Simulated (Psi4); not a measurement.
C$_{3}$H$_{7}$, charge +1, singlet, at a GFN2-xTB geometry (a state made from the parent by changing its charge). Base run: BLYP/STO-3G run with Psi4.

The Psi4 input:
```
memory 2 GB

molecule {
1 1
  C     1.24701992    0.22197963    0.19072894
  C     0.03215475   -0.27921982   -0.35640899
  C    -1.27506950    0.02159251    0.12017772
  H     1.91425546   -0.61745011    0.44033137
  H     1.12260656    0.88662236    1.04259355
  H     1.83835994    0.70493350   -0.60250462
  H     0.10928443   -0.94898519   -1.21132822
  H    -1.81431902   -0.91369587    0.33603075
  H    -1.89021454    0.40868774   -0.70680523
  H    -1.30460378    0.69377365    0.97469641
}

set basis sto-3g

energy('blyp')
print_variables()
```

Each row names what was changed in the base input (with any setting that the change needs).

```csv
change,basis functions,E (Eh),core-seconds (rough)
base,22,-116.72392,5
basis = 3-21G,41,-117.48888,6
basis = 6-31G,41,-118.10944,6
basis = def2-SVP,77,-118.04108,6
basis = pcseg-1,77,-118.11004,6
basis = 6-31G**,80,-118.14364,6
basis = 6-311G**,96,-118.16768,6
basis = 6-311++G**,115,-118.16801,9
basis = aug-pcseg-1,132,-118.11453,9
basis = aug-cc-pVDZ,132,-118.13937,10
basis = def2-TZVPD,174,-118.18069,10
basis = cc-pVTZ,188,-118.18026,10
basis = def2-TZVPP,191,-118.18318,20
```

Totals compare only among sets that treat the same electrons; sets with core potentials leave the core out.
